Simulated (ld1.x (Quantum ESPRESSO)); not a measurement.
# Building the TM potential for astatine (PBEsol, scalar-relativistic).

The input file (ld1.x (Quantum ESPRESSO) 7.5):

```
&input
   title='At', zed=85., rel=1, dft='PBESOL', iswitch=3,
   config='[Xe] 4f14 5d10 6s2 6p5 6d-2',
   nld=3, rlderiv=1.90, eminld=-3.0, emaxld=5.0, deld=0.02
 /
 &inputp
   pseudotype=2, tm=.true., lloc=1,
   nlcc=.true., rcore=1.20,
   file_pseudopw='At.UPF', file_wfcaegen='ae.wfc', file_wfcncgen='nc.wfc', file_beta='beta', file_chi='chi'
 /
3
6S  1  0   2.00   0.00  1.50  1.50  0.0
6D  3  2  -2.00   0.35  1.45  1.45  0.0
6P  2  1   5.00   0.00  1.75  1.75  0.0
 &test
   configts(1)='6s2 6p5'
 /
```

Command:

```bash
ld1.x < At.in > At.out
```

The program printed (shortened: banner, matrices, multipoles, cross overlaps and the repeated all-electron block are left out):

```
Program LD1 v.7.5
     --------------------------- All-electron run ----------------------------

     At
     scalar relativistic calculation

     atomic number is 85.00
     dft =PBESOL   lsd =0 sic =0 latt =0  beta=0.20 tr2=1.0E-14
     Exchange-correlation= PBESOL
                           (   1   4  10   8   0   0   0)
     mesh =1285 r(mesh) = 100.21809 a.u. xmin = -7.00 dx = 0.01250
     1 Ry =  13.60569312 eV, c = 137.03599908

     n l     nl                  e(Ry)          e(Ha)          e(eV)
     1 0     1S 1( 2.00)     -7049.4427     -3524.7214    -95912.5543
     2 0     2S 1( 2.00)     -1278.0013      -639.0006    -17388.0934
     2 1     2P 1( 6.00)     -1086.6830      -543.3415    -14785.0760
     3 0     3S 1( 2.00)      -311.8023      -155.9012     -4242.2871
     3 1     3P 1( 6.00)      -257.5486      -128.7743     -3504.1267
     4 0     4S 1( 2.00)       -73.4093       -36.7046      -998.7842
     4 1     4P 1( 6.00)       -55.6473       -27.8237      -757.1203
     3 2     3D 1(10.00)      -204.8245      -102.4123     -2786.7799
     5 0     5S 1( 2.00)       -13.7091        -6.8546      -186.5224
     5 1     5P 1( 6.00)        -8.5830        -4.2915      -116.7780
     4 2     4D 1(10.00)       -35.9031       -17.9515      -488.4862
     4 3     4F 1(14.00)       -14.2974        -7.1487      -194.5256
     5 2     5D 1(10.00)        -2.9104        -1.4552       -39.5984
     6 0     6S 1( 2.00)        -1.4284        -0.7142       -19.4349
     6 1     6P 1( 5.00)        -0.4919        -0.2459        -6.6926

     final scf error:  9.3E-16 reached in  26 iterations

     Etot =  -45723.986014 Ry,  -22861.993007 Ha, -622106.522073 eV

     Ekin =   52269.747778 Ry,   26134.873889 Ha,  711166.147889 eV
     Encl = -114619.253969 Ry,  -57309.626984 Ha,-1559474.395487 eV
     Eh   =   17435.968351 Ry,    8717.984175 Ha,  237228.434682 eV
     Exc  =    -810.448175 Ry,    -405.224087 Ha,  -11026.709157 eV

     normalization and overlap integrals

     s(1S/1S) =  1.000000  <r> =   0.0153  <r2> =    0.0003  r(max) =   0.0093
     s(2S/2S) =  1.000000  <r> =   0.0643  <r2> =    0.0049  r(max) =   0.0541
     s(2P/2P) =  1.000000  <r> =   0.0588  <r2> =    0.0042  r(max) =   0.0454
     s(3S/3S) =  1.000000  <r> =   0.1659  <r2> =    0.0315  r(max) =   0.1526
     s(3P/3P) =  1.000000  <r> =   0.1685  <r2> =    0.0330  r(max) =   0.1545
     s(4S/4S) =  1.000000  <r> =   0.3633  <r2> =    0.1489  r(max) =   0.3438
     s(4P/4P) =  1.000000  <r> =   0.3886  <r2> =    0.1714  r(max) =   0.3614
     s(3D/3D) =  1.000000  <r> =   0.1528  <r2> =    0.0273  r(max) =   0.1249
     s(5S/5S) =  1.000000  <r> =   0.7883  <r2> =    0.6953  r(max) =   0.7370
     s(5P/5P) =  1.000000  <r> =   0.8950  <r2> =    0.9012  r(max) =   0.8145
     s(4D/4D) =  1.000000  <r> =   0.4065  <r2> =    0.1905  r(max) =   0.3706
     s(4F/4F) =  1.000000  <r> =   0.4178  <r2> =    0.2072  r(max) =   0.3270
     s(5D/5D) =  1.000000  <r> =   1.1231  <r2> =    1.4490  r(max) =   0.9703
     s(6S/6S) =  1.000000  <r> =   1.9516  <r2> =    4.2950  r(max) =   1.7029
     s(6P/6P) =  1.000000  <r> =   2.6279  <r2> =    7.9396  r(max) =   2.1594

     ------------------------ End of All-electron run ------------------------

     --------------------- Generating NC pseudopotential ---------------------

      Generating local pot.: lloc=1, matching radius rcloc =   1.7500

      Computing core charge for nlcc:

       r > 1.20 : true rho core
       r < 1.20 : rho core = a sin(br)/r    a=  21.62  b=   2.14

      Integrated core pseudo-charge :  17.53

      Wfc   6S  rcut= 1.503  Using Troullier-Martins method

      Wfc   6D  rcut= 1.466  Using Troullier-Martins method

     ------------------- End of pseudopotential generation -------------------

     Computing logarithmic derivative in   1.89386
     Computing logarithmic derivative in   1.89386
     Computing the partial wave expansion
     R is outside the sphere for l=    0 j= 0.00
       no projector for channel:   1
     R is outside the sphere for l=    2 j= 0.00

     ---------------------- Testing the pseudopotential ----------------------

     At
     scalar relativistic calculation

     atomic number is 85.00   valence charge is  7.00
     dft =PBESOL   lsd =0 sic =0 latt =0  beta=0.20 tr2=1.0E-14
     mesh =1285 r(mesh) = 100.21809 xmin = -7.00 dx = 0.01250

     n l     nl             e AE (Ry)        e PS (Ry)    De AE-PS (Ry)
     1 0     6S   1( 2.00)       -1.42844       -1.42844        0.00000
     2 1     6P   1( 5.00)       -0.49190       -0.49189       -0.00001

     eps = 7.5E-15  iter = 16

     Etot =  -45723.986014 Ry,  -22861.993007 Ha, -622106.522073 eV
     Etotps =   -53.360739 Ry,     -26.680370 Ha,    -726.009841 eV

     Ekin =       5.938768 Ry,       2.969384 Ha,      80.801050 eV
     Encl =     -39.975843 Ry,     -19.987922 Ha,    -543.899053 eV
     Ehrt =      18.158032 Ry,       9.079016 Ha,     247.052606 eV
     Ecxc =     -36.515138 Ry,     -18.257569 Ha,    -496.813767 eV
     (Ecc =     -30.774862 Ry,     -15.387431 Ha,    -418.713330 eV)
     Epseu=      -0.966557 Ry,      -0.483278 Ha,     -13.150678 eV

     ---------------------- End of pseudopotential test ----------------------
```

Note: ghost state, extra bound levels that the all-electron valence spectrum of the same l lacks: s at -87.6 eV. A true bound ghost makes a file unfit for plane-wave use.

Generation and configuration tests took about 1.8 s on one core of a shared server CPU.

Transferability test of the new file with ld1.x, input:

```
&input
   title='At', zed=85., rel=1, dft='PBESOL', iswitch=2,
   config='[Xe] 4f14 5d10 6s2 6p5 6d-2'
 /
 &test
   file_pseudo='At.UPF', nconf=8,
   configts(1)='6s2 6p5',
   configts(2)='6s2 6p4',
   configts(3)='6s2 6p3',
   configts(4)='6s2 6p2',
   configts(5)='6s2 6p1',
   configts(6)='6s1 6p6',
   configts(7)='6s1 6p5',
   configts(8)='6s2 6p5.3'
 /
```

```bash
ld1.x < At.test.in > At.test.out
```

Pseudopotential blocks of its output, shortened (energy terms left out):

```
     ---------------------- Testing the pseudopotential ----------------------

     n l     nl             e AE (Ry)        e PS (Ry)    De AE-PS (Ry)
     1 0     6S   1( 2.00)       -1.42844       -1.42844        0.00000
     2 1     6P   1( 5.00)       -0.49190       -0.49189       -0.00001

     eps = 8.4E-15  iter = 16

     Etot =  -45723.986014 Ry,  -22861.993007 Ha, -622106.522073 eV
     Etotps =   -53.360739 Ry,     -26.680370 Ha,    -726.009842 eV

     ---------------------- End of pseudopotential test ----------------------

          ---------------------- Testing the pseudopotential ----------------------

     n l     nl             e AE (Ry)        e PS (Ry)    De AE-PS (Ry)
     1 0     6S   1( 2.00)       -2.05400       -2.05491        0.00091
     2 1     6P   1( 4.00)       -1.06659       -1.06698        0.00039

     eps = 8.2E-16  iter = 12

     Etot =  -45723.212856 Ry,  -22861.606428 Ha, -622096.002716 eV
     Etotps =   -52.587096 Ry,     -26.293548 Ha,    -715.483888 eV
     dEtot_ae =       0.773159 Ry
     dEtot_ps =       0.773643 Ry,   Delta E=      -0.000485 Ry

     ---------------------- End of pseudopotential test ----------------------

          ---------------------- Testing the pseudopotential ----------------------

     n l     nl             e AE (Ry)        e PS (Ry)    De AE-PS (Ry)
     1 0     6S   1( 2.00)       -2.74430       -2.74847        0.00417
     2 1     6P   1( 3.00)       -1.70040       -1.70306        0.00266

     eps = 3.4E-15  iter =  9

     Etot =  -45721.834306 Ry,  -22860.917153 Ha, -622077.246594 eV
     Etotps =   -51.206558 Ry,     -25.603279 Ha,    -696.700719 eV
     dEtot_ae =       2.151708 Ry
     dEtot_ps =       2.154181 Ry,   Delta E=      -0.002473 Ry

     ---------------------- End of pseudopotential test ----------------------

          ---------------------- Testing the pseudopotential ----------------------

     n l     nl             e AE (Ry)        e PS (Ry)    De AE-PS (Ry)
     1 0     6S   1( 2.00)       -3.48403       -3.49556        0.01153  !
     2 1     6P   1( 2.00)       -2.37958       -2.38852        0.00895  !

     eps = 7.3E-15  iter =  8

     Etot =  -45719.798698 Ry,  -22859.899349 Ha, -622049.550731 eV
     Etotps =   -49.164556 Ry,     -24.582278 Ha,    -668.917866 eV
     dEtot_ae =       4.187316 Ry
     dEtot_ps =       4.196183 Ry,   Delta E=      -0.008866 Ry

     ---------------------- End of pseudopotential test ----------------------

          ---------------------- Testing the pseudopotential ----------------------

     n l     nl             e AE (Ry)        e PS (Ry)    De AE-PS (Ry)
     1 0     6S   1( 2.00)       -4.26301       -4.28877        0.02577  !
     2 1     6P   1( 1.00)       -3.09449       -3.11737        0.02288  !

     eps = 8.2E-16  iter =  7

     Etot =  -45717.065710 Ry,  -22858.532855 Ha, -622012.366531 eV
     Etotps =   -46.415090 Ry,     -23.207545 Ha,    -631.509475 eV
     dEtot_ae =       6.920305 Ry
     dEtot_ps =       6.945649 Ry,   Delta E=      -0.025344 Ry

     ---------------------- End of pseudopotential test ----------------------

          ---------------------- Testing the pseudopotential ----------------------

     n l     nl             e AE (Ry)        e PS (Ry)    De AE-PS (Ry)
     1 0     6S   1( 1.00)       -1.49801       -1.50041        0.00239
     2 1     6P   1( 6.00)       -0.53752       -0.53761        0.00009

     eps = 7.5E-15  iter = 15

     Etot =  -45723.037546 Ry,  -22861.518773 Ha, -622093.617496 eV
     Etotps =   -52.410853 Ry,     -26.205427 Ha,    -713.085987 eV
     dEtot_ae =       0.948469 Ry
     dEtot_ps =       0.949886 Ry,   Delta E=      -0.001417 Ry

     ---------------------- End of pseudopotential test ----------------------

          ---------------------- Testing the pseudopotential ----------------------

     n l     nl             e AE (Ry)        e PS (Ry)    De AE-PS (Ry)
     1 0     6S   1( 1.00)       -2.12771       -2.13097        0.00326
     2 1     6P   1( 5.00)       -1.11918       -1.12006        0.00088

     eps = 8.2E-15  iter = 11

     Etot =  -45722.214981 Ry,  -22861.107491 Ha, -622082.425939 eV
     Etotps =   -51.587503 Ry,     -25.793751 Ha,    -701.883730 eV
     dEtot_ae =       1.771033 Ry
     dEtot_ps =       1.773237 Ry,   Delta E=      -0.002203 Ry

     ---------------------- End of pseudopotential test ----------------------

          ---------------------- Testing the pseudopotential ----------------------

     n l     nl             e AE (Ry)        e PS (Ry)    De AE-PS (Ry)
     1 0     6S   1( 2.00)       -1.25717       -1.25715       -0.00002
     2 1     6P   1( 5.30)       -0.33427       -0.33429        0.00002

     eps = 7.0E-15  iter = 16

     Etot =  -45724.109688 Ry,  -22862.054844 Ha, -622108.204732 eV
     Etotps =   -53.484468 Ry,     -26.742234 Ha,    -727.693262 eV
     dEtot_ae =      -0.123673 Ry
     dEtot_ps =      -0.123729 Ry,   Delta E=       0.000056 Ry

     ---------------------- End of pseudopotential test ----------------------
```
